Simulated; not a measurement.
Rf1.5+, 102.5 electrons, occupied as [Rn] 5f14 6d1 7s(up 1, down 0.5) (fractional occupations, a model configuration). Method: scalar-relativistic Kohn-Sham, r2SCAN, spin-polarised, spherical densities, finite nucleus; open shells are filled with parallel spins first (spin-orbit coupling, left out, can overturn this in heavy ions); meta-GGA in the generalised Kohn-Sham scheme; Fermi nuclear charge, rms radius 5.95 fm (estimated from 0.836 A^(1/3) + 0.57 fm); computed with a radial shooting solver on a logarithmic mesh with Libxc functionals.

X-ray form factor f0, the Fourier transform of the density (f0(0) = 102.5):

| sin(theta)/lambda (1/angstrom) | f0 (electrons) |
|---|---|
| 0.05 | 101.344 |
| 0.1 | 98.252 |
| 0.15 | 94.014 |
| 0.2 | 89.293 |
| 0.25 | 84.457 |
| 0.3 | 79.699 |
| 0.4 | 70.870 |
| 0.5 | 63.337 |
| 0.6 | 57.115 |
| 0.8 | 47.675 |
| 1 | 40.887 |
| 1.25 | 34.588 |
| 1.5 | 29.600 |
| 2 | 21.763 |

The calculation behind this took 0.38 s on one thread (processor not recorded).
